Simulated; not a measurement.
Excited configurations of Md: one electron is placed in a higher orbital outside [Rn] 5f13 7s1. The ground configuration is [Rn] 5f13 7s2. All-electron calculation, scalar-relativistic Kohn-Sham, PBE, spin-polarised, spherical densities, point nucleus; open shells are filled with parallel spins first (spin-orbit coupling, left out, can overturn this in heavy ions). Program: a radial shooting solver on a logarithmic mesh with Libxc functionals. Excitation = E - E(ground); binding = E(ion) - E, where the ion is the core of charge +1; n* = 1/sqrt(2 binding) in atomic units, and the quantum defect is n - n*.

outer orbital  excitation (eV)  binding (eV)     n*  quantum defect
6d                       3.182         3.416  1.996           4.004
6f                       5.621         0.977  3.732           2.268
7p                       2.997         3.602  1.944           5.056
7d                       5.097         1.502  3.010           3.990
7f                       5.907         0.691  4.437           2.563

The Delta-SCF ionisation energy is 6.598 eV (NIST Atomic Spectra Database: 6.6 eV, semi-empirical). Self-interaction in the functional shifts the binding energies and quantum defects, so they are the method's values and not measured ones. Open shells are spherical and high-spin; term and fine-structure splittings are not resolved. Spin-orbit splitting is averaged out at the scalar-relativistic level.

Time and hardware: 7 timed runs behind this took 0.39 to 0.7 s of wall time each (median 0.44 s), on one thread (processor not recorded).
